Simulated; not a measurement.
All-electron atom: Pa XXXIII in [Kr] 4d10 4f13. Calculated with a radial shooting solver on a logarithmic mesh with Libxc functionals: scalar-relativistic Kohn-Sham, LB94 model potential, spin-polarised, spherical densities, finite nucleus; open shells are filled with parallel spins first (spin-orbit coupling, left out, can overturn this in heavy ions); Fermi nuclear charge, rms radius 5.6995 fm.

Radial electron density D(r) = 4 pi r^2 rho(r):

```
   r/bohr * D(r) (the largest magnitude, 177, reaches the edge; | marks zero)
0.0005514 |  *
0.0007122 |   *
0.0009274 |     *
 0.001198 |       *
 0.001547 |          *
 0.001999 |              *
 0.002603 |                   *
 0.003362 |                         *
 0.004343 |                              *
  0.00561 |                                   *
 0.007306 |                                       *
 0.009437 |                                        *
  0.01219 |                                      *
  0.01575 |                                   *
   0.0205 |                                    *
  0.02649 |                                          *
  0.03421 |                                                  *
   0.0442 |                                                      *
  0.05755 |                                                *
  0.07434 |                                          *
  0.09603 |                                              *
    0.124 |                                                   *
   0.1615 |                                         *
   0.2086 |                              *
   0.2695 |                                 *
   0.3482 |                                *
   0.4533 |                 *
   0.5856 |    *
   0.7564 |*
   0.9771 *
    1.272 *
```

D(r) has 4 maxima, at r = 0.00878, 0.0431, 0.121, 0.301 bohr, and minima at 0.0176, 0.0768, 0.221 bohr, inside which lie 1.85, 10.92, 30.71 electrons.

Timing: the run behind this took 0.25 s of wall time on one thread (processor not recorded).
